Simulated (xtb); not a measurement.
C4H9BO2 (SMILES CB1C[C@H](CO)O1), singlet, from a rough starting geometry; GFN2-xTB (xtb).

xtb was given this input:
```
$ xtb mol.xyz --gfn 2 --opt vtight --json

# file mol.xyz
16

C      2.60619013     0.52253796     0.31706585
B      1.37744835    -0.32502088    -0.16614105
C     -0.03463217     0.15915303    -0.83755548
C     -0.75179627    -0.87522993    -0.11614365
C     -1.85797333    -0.19477740     0.74816646
O     -2.97341526    -0.04698682    -0.20710142
O      0.43611952    -1.16405616     0.65338710
H      3.43965016    -0.19875456     0.48782486
H      2.36017708     1.09714285     1.18917496
H      2.94175163     1.29136381    -0.50465403
H     -0.23839105     1.23417750    -0.59988689
H     -0.08777351    -0.06744827    -1.91538842
H     -1.05056184    -1.62632837    -0.75400553
H     -2.13120164    -0.77019699     1.62150678
H     -1.50915688     0.77259202     1.12251448
H     -2.48103234    -0.00520918    -1.10537132
```

Output, abridged:

```
   ID    Z sym.   atoms
    1    6 C      1, 3-5
    2    5 B      2
    3    8 O      6, 7
    4    1 H      8-16

           -------------------------------------------------
          |                Calculation Setup                |
           -------------------------------------------------

           -------------------------------------------------
          |                 G F N 2 - x T B                 |
           -------------------------------------------------

          ...................................................
          :                      SETUP                      :
          :.................................................:
          :  # basis functions                  37          :
          :  # atomic orbitals                  37          :
          :  # shells                           23          :
          :  # electrons                        40          :
          :  max. iterations                   250          :
          :  Hamiltonian                  GFN2-xTB          :
          :  restarted?                      false          :
          :  GBSA solvation                  false          :
          :  PC potential                    false          :
          :  electronic temp.          300.0000000     K    :
          :  accuracy                    1.0000000          :
          :  -> integral cutoff          0.2500000E+02      :
          :  -> integral neglect         0.1000000E-07      :
          :  -> SCF convergence          0.1000000E-05 Eh   :
          :  -> wf. convergence          0.1000000E-03 e    :
          :  Broyden damping             0.4000000          :
          :  net charge                          0          :
          :  unpaired electrons                  0          :
          ...................................................

 iter      E             dE          RMSdq      gap      omega  full diag
   1    -22.3808975 -0.223809E+02  0.595E+00    5.76       0.0  T
   2    -22.5317684 -0.150871E+00  0.437E+00    2.59       1.0  T
   3    -22.6173835 -0.856150E-01  0.244E+00    4.45       1.0  T
   4    -22.6493581 -0.319747E-01  0.780E-01    3.46       1.0  T
   5    -22.6632025 -0.138444E-01  0.274E-01    3.87       1.0  T
   6    -22.6631646  0.378535E-04  0.121E-01    3.88       1.0  T
   7    -22.6633754 -0.210705E-03  0.292E-02    3.84       1.0  T
   8    -22.6633814 -0.605623E-05  0.995E-03    3.82       2.5  T
   9    -22.6633821 -0.725953E-06  0.319E-03    3.83       7.8  T
  10    -22.6633821 -0.517714E-08  0.115E-03    3.83      21.7  T
  11    -22.6633822 -0.183684E-07  0.276E-04    3.83      90.5  T
  12    -22.6633822  0.555406E-09  0.220E-04    3.83     113.6  T

   *** convergence criteria satisfied after 12 iterations ***

         :::::::::::::::::::::::::::::::::::::::::::::::::::::
         ::                     SUMMARY                     ::
         :::::::::::::::::::::::::::::::::::::::::::::::::::::
         :: total energy             -22.455159873568 Eh    ::
         :: gradient norm              0.203708568344 Eh/a0 ::
         :: HOMO-LUMO gap              3.827878165799 eV    ::
         ::.................................................::
         :: SCC energy               -22.663371002662 Eh    ::
         :: -> isotropic ES            0.071442709356 Eh    ::
         :: -> anisotropic ES          0.004372363621 Eh    ::
         :: -> anisotropic XC          0.003194169105 Eh    ::
         :: -> dispersion             -0.008669210762 Eh    ::
         :: repulsion energy           0.208211129094 Eh    ::
         :: add. restraining           0.000000000000 Eh    ::
         :: total charge              -0.000000000000 e     ::
         :::::::::::::::::::::::::::::::::::::::::::::::::::::

      -----------------------------------------------------------
     |                   =====================                   |
     |                        A N C O P T                        |
     |                   =====================                   |
     |               Approximate Normal Coordinate               |
     |                Rational Function Optimizer                |
      -----------------------------------------------------------
      -----------------------------------------------------------
     |                   =====================                   |
     |                        A N C O P T                        |
     |                   =====================                   |
     |               Approximate Normal Coordinate               |
     |                Rational Function Optimizer                |
      -----------------------------------------------------------

          ...................................................
          :                      SETUP                      :
          :.................................................:
          :   optimization level         verytight          :
          :   max. optcycles                   320          :
          :   ANC micro-cycles                  20          :
          :   degrees of freedom                42          :
          :.................................................:
          :   RF solver                   davidson          :
          :   write xtbopt.log                true          :
          :   linear?                        false          :
          :   energy convergence         0.1000000E-06 Eh   :
          :   grad. convergence          0.2000000E-03 Eh/α :
          :   maxmium RF displ.          1.0000000          :
          :   Hlow (freq-cutoff)         0.1000000E-01      :
          :   Hmax (freq-cutoff)         5.0000000          :
          :   S6 in model hess.         20.0000000          :
          ...................................................

generating ANC from exact Hessian ...
Using Lindh-Hessian (1995)
 Shifting diagonal of input Hessian by    7.5099208851001232E-003
[...]
 * total energy  :   -22.5220093 Eh     change       -0.1662486E-05 Eh
 * total energy  :   -22.5220111 Eh     change       -0.1818960E-05 Eh
 * total energy  :   -22.5220132 Eh     change       -0.2154806E-05 Eh
 * total energy  :   -22.5220154 Eh     change       -0.2183849E-05 Eh
 * total energy  :   -22.5220156 Eh     change       -0.1921024E-06 Eh
 * total energy  :   -22.5220169 Eh     change       -0.1239291E-05 Eh
 * total energy  :   -22.5220172 Eh     change       -0.3268072E-06 Eh
 * total energy  :   -22.5220175 Eh     change       -0.2677343E-06 Eh
 * total energy  :   -22.5220176 Eh     change       -0.1552270E-06 Eh
 * total energy  :   -22.5220178 Eh     change       -0.1830503E-06 Eh
 * total energy  :   -22.5220179 Eh     change       -0.1127376E-06 Eh
 * total energy  :   -22.5220180 Eh     change       -0.6101106E-07 Eh
   *** GEOMETRY OPTIMIZATION CONVERGED AFTER 64 ITERATIONS ***
         :: total energy             -22.522017971451 Eh    ::
[...]

           -------------------------------------------------
          |                Property Printout                |
           -------------------------------------------------

    * Orbital Energies and Occupations

         #    Occupation            Energy/Eh            Energy/eV
      -------------------------------------------------------------
         1        2.0000           -0.6957828             -18.9332
       ...           ...                  ...                  ...
         8        2.0000           -0.5539901             -15.0748
         9        2.0000           -0.5405490             -14.7091
        10        2.0000           -0.5316970             -14.4682
        11        2.0000           -0.5164180             -14.0524
        12        2.0000           -0.4896788             -13.3248
        13        2.0000           -0.4750483             -12.9267
        14        2.0000           -0.4708264             -12.8118
        15        2.0000           -0.4685961             -12.7511
        16        2.0000           -0.4593727             -12.5002
        17        2.0000           -0.4484346             -12.2025
        18        2.0000           -0.4262051             -11.5976
        19        2.0000           -0.4161342             -11.3236
        20        2.0000           -0.4023140             -10.9475 (HOMO)
        21                         -0.2009302              -5.4676 (LUMO)
        22                         -0.0148030              -0.4028
        23                          0.0453092               1.2329
        24                          0.0844743               2.2987
        25                          0.0939981               2.5578
        26                          0.1236769               3.3654
        27                          0.1318426               3.5876
        28                          0.1590312               4.3275
        29                          0.1654338               4.5017
        30                          0.1839245               5.0048
        31                          0.2125957               5.7850
       ...                                ...                  ...
        37                          0.5662789              15.4092
      -------------------------------------------------------------
                  HL-Gap            0.2013838 Eh            5.4799 eV
             Fermi-level           -0.3016221 Eh           -8.2076 eV

     #   Z          covCN         q      C6AA      α(0)
     1   6 C        3.674    -0.199    24.688     7.120
     2   5 B        3.042     0.349    16.227     6.719
     3   6 C        3.746    -0.171    23.905     6.974
     4   6 C        4.178     0.095    18.938     6.181
     5   6 C        3.674     0.073    19.585     6.342
     6   8 O        1.656    -0.437    21.590     6.272
     7   8 O        1.661    -0.342    19.750     5.999
     8   1 H        0.925     0.050     2.316     2.380
     9   1 H        0.925     0.050     2.317     2.380
    10   1 H        0.925     0.051     2.303     2.373
    11   1 H        0.925     0.031     2.570     2.507
    12   1 H        0.925     0.034     2.524     2.485
    13   1 H        0.924     0.036     2.498     2.471
    14   1 H        0.924     0.060     2.203     2.321
    15   1 H        0.923     0.027     2.637     2.539
    16   1 H        0.805     0.292     0.745     1.355

 Mol. C6AA /au·bohr⁶  :       2017.743362
 Mol. C8AA /au·bohr⁸  :      44983.324125
 Mol. α(0) /au        :         66.419955

Wiberg/Mayer (AO) data.
largest (>0.10) Wiberg bond orders for each atom

 ---------------------------------------------------------------------------
     #   Z sym  total        # sym  WBO       # sym  WBO       # sym  WBO
 ---------------------------------------------------------------------------
     1   6 C    3.983 --     2 B    1.027     8 H    0.982     9 H    0.967
                            10 H    0.966
     2   5 B    3.343 --     7 O    1.238     1 C    1.027     3 C    0.963
     3   6 C    3.953 --     4 C    0.983    12 H    0.972    11 H    0.969
                             2 B    0.963
     4   6 C    3.938 --     3 C    0.983     5 C    0.983    13 H    0.964
                             7 O    0.955
     5   6 C    3.957 --     6 O    1.005     4 C    0.983    14 H    0.969
                            15 H    0.968
     6   8 O    1.962 --     5 C    1.005    16 H    0.898
     7   8 O    2.284 --     2 B    1.238     4 C    0.955
     8   1 H    0.997 --     1 C    0.982
     9   1 H    0.997 --     1 C    0.967
    10   1 H    0.997 --     1 C    0.966
    11   1 H    0.999 --     3 C    0.969
    12   1 H    0.999 --     3 C    0.972
    13   1 H    0.999 --     4 C    0.964
    14   1 H    0.996 --     5 C    0.969
    15   1 H    0.999 --     5 C    0.968
    16   1 H    0.915 --     6 O    0.898
 ---------------------------------------------------------------------------

Topologies differ in total number of bonds
Writing topology from bond orders to xtbtopo.mol

molecular dipole:
                 x           y           z       tot (Debye)
 q only:        0.503       0.585      -0.409
   full:        0.483       0.610      -0.496       2.344
molecular quadrupole (traceless):
                xx          xy          yy          xz          yz          zz
 q only:       -2.846      -1.073       0.851       0.527       0.429       1.994
  q+dip:       -6.296      -2.223       2.949       0.572       1.157       3.347
   full:       -5.930      -2.473       2.556       0.671       1.303       3.374

optimized geometry written to: xtbopt.xyz

           -------------------------------------------------
          | TOTAL ENERGY              -22.522017971451 Eh   |
          | GRADIENT NORM               0.000035388507 Eh/α |
          | HOMO-LUMO GAP               5.479932776756 eV   |
           -------------------------------------------------
```
